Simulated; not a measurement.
`[SiH3][NH][AlH][Cl]` + `CO[SiH](O)O` → `CO[SiH](O)O[SiH3]` + `[NH2][AlH][Cl]`  (ligand exchange at the Si–N bond)

Isolated molecules relaxed with PBE0-D4/def2-TZVP; ΔE leaves out vibrations. CCSD(T)/CBS adds triple-zeta CCSD(T) − MP2 to the extrapolated MP2 energy (def2 sets, frozen cores). Functionals use def2-TZVPP. One conformer a species, not always the lowest.

| level | ΔE (kcal/mol) | difference from CCSD(T)/CBS |
| --- | --- | --- |
| PBE-D4 | -10.9 | 1.6 |
| PBE0-D4 | -11.6 | 0.9 |
| ωB97M-V | -12.3 | 0.2 |
| r2SCAN | -12.4 | 0.1 |
| PBE0 | -11.5 | 1.0 |
| MP2/def2-TZVPP | -12.1 | 0.4 |
| SCS-MP2/def2-TZVPP | -12.9 | -0.4 |
| CCSD(T)/def2-TZVPP | -12.3 | 0.2 |
| MP2/CBS(def2) | -12.4 | 0.1 |
| CCSD/CBS(def2) | -13.1 | -0.6 |
| CCSD(T)/CBS | -12.5 | 0 |

Largest T1 diagnostic among the species: 0.011.

In def2-TZVPP, CCSD(T) changes the Hartree–Fock value by +3.4 kcal/mol (the triples alone add +0.6 kcal/mol) and MP2 changes it by +3.6 kcal/mol.

CCSD(T)/CBS has its own doubt, a few kJ/mol and more with outer-core shells, so smaller differences from it don't rank the levels.

Wall-clock times of runs on species here: PBE0-D4/def2-TZVP vibrational analysis (3 runs), 23 s to 3.2 min each. They ran on 2 to 4 threads of Arm Neoverse V1 (where recorded). Some shared hosts; development build.
